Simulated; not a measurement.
All-electron atom: the actinium ion Ac+ in [Rn] 7s2 (the NIST ground configuration).

Calculated with a radial shooting solver on a logarithmic mesh with Libxc functionals: Dirac Kohn-Sham, PBE, spin-unpolarised, spherical densities, point nucleus.

Energy parts (hartree):
total: -25785.8948
kinetic: 31103.4256
electron-nucleus: -66103.6099
Hartree: 9664.6345
exchange-correlation: -450.3450

Orbitals (lengths in bohr, moments of r in powers of bohr; <r^-3> diverges for s and p1/2; r(90%) holds 90 % of the orbital's charge):
orbital,occ.,eigenvalue (hartree),<r^-3>,<r>,r(90%),<r^2>
1s1/2,2,-3928.436,-,0.01432,0.0264,0.0002867
2s1/2,2,-724.6246,-,0.05941,0.0938,0.004250
2p1/2,2,-697.8124,-,0.04832,0.0815,0.002950
2p3/2,4,-578.3246,31330,0.05815,0.0945,0.004120
3s1/2,2,-180.8467,-,0.1545,0.228,0.02749
3p1/2,2,-168.7117,-,0.1455,0.220,0.02479
3p3/2,4,-141.4261,7660,0.1632,0.244,0.03097
3d3/2,4,-122.0472,1358,0.1410,0.219,0.02335
3d5/2,6,-116.4215,1065,0.1463,0.226,0.02500
4s1/2,2,-45.12089,-,0.3374,0.484,0.1287
4p1/2,2,-39.71817,-,0.3365,0.488,0.1290
4p3/2,4,-32.72897,1980,0.3724,0.538,0.1575
4d3/2,4,-24.07618,326.2,0.3710,0.551,0.1587
4d5/2,6,-22.78128,249.2,0.3819,0.566,0.1680
4f5/2,6,-11.44380,59.81,0.3761,0.587,0.1666
4f7/2,8,-11.11767,56.21,0.3817,0.595,0.1714
5s1/2,2,-9.87348,-,0.7147,1.01,0.5712
5p1/2,2,-7.84332,-,0.7480,1.07,0.6285
5p3/2,4,-6.27625,441.7,0.8281,1.18,0.7699
5d3/2,4,-3.32477,58.16,0.9449,1.38,1.016
5d5/2,6,-3.09803,43.82,0.9745,1.43,1.080
6s1/2,2,-1.74188,-,1.599,2.27,2.853
6p1/2,2,-1.17727,-,1.798,2.58,3.630
6p3/2,4,-0.92637,68.67,2.026,2.92,4.614
7s1/2,2,-0.34023,-,3.941,5.62,17.32

The highest occupied level is 7s1/2 at -9.258 eV. For comparison, the ionisation energy in NIST's Atomic Spectra Database is 11.75 eV (semi-empirical). In exact Kohn-Sham theory the highest level is minus the ionisation energy, but local and semilocal functionals leave it too shallow, through self-interaction and a potential that decays too fast; potentials with the right tail come closer.

The calculation behind this took 0.19 s on one thread (processor not recorded).
